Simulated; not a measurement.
Reaction 5 R1 + R2 → P1 + P2 + P3 + 3 P4, each structure at its B3LYP-D3(BJ)/def2-SVP stationary point, reached from a drawn start (curvature not checked).
R1, H2 (SMILES [H][H]) (charge 0, multiplicity 1):
```csv
atom,x (Å),y (Å),z (Å)
H,0.0000,0.0000,0.3804
H,0.0000,0.0000,-0.3804
```
P1, H2O (SMILES O) (charge 0, multiplicity 1):
```xyz
3

O      0.0000     0.0000     0.4007
H      0.0000     0.7570    -0.2004
H      0.0000    -0.7570    -0.2004
```
P2, HCl (SMILES Cl) (charge 0, multiplicity 1):
```xyz
2

Cl     0.000     0.000     0.645
H      0.000     0.000    -0.645
```
P3: NH3 (SMILES N), charge 0, multiplicity 1.
P4, SiH4 (SMILES [SiH4]) (charge 0, multiplicity 1, Z-matrix in Å and degrees):
```
Si
H 1 1.4905
H 1 1.4905 2 109.47
H 1 1.4905 2 109.47 3 120.00
H 1 1.4905 2 109.47 3 -120.00
```
R2: ClH8NOSi3 (SMILES [SiH3]N[SiH](Cl)O[SiH3]), charge 0, multiplicity 1.

P less R. No zero-point or thermal terms. One arrangement of each flexible species, with no search for the lowest.

Frozen-core correlation throughout.

Run with Gaussian orbitals. No computed number here is a measurement.

Q: Predict the reaction energy from HF/cc-pV(T+d)Z.

A: 64.8 kcal/mol

Q: What is the computed reaction energy (MP2/cc-pV(D+d)Z)?

A: 66.7 kcal/mol

Q: Estimate the reaction energy that PBE/def2-TZVPP returns for this input.

A: 64.4 kcal/mol
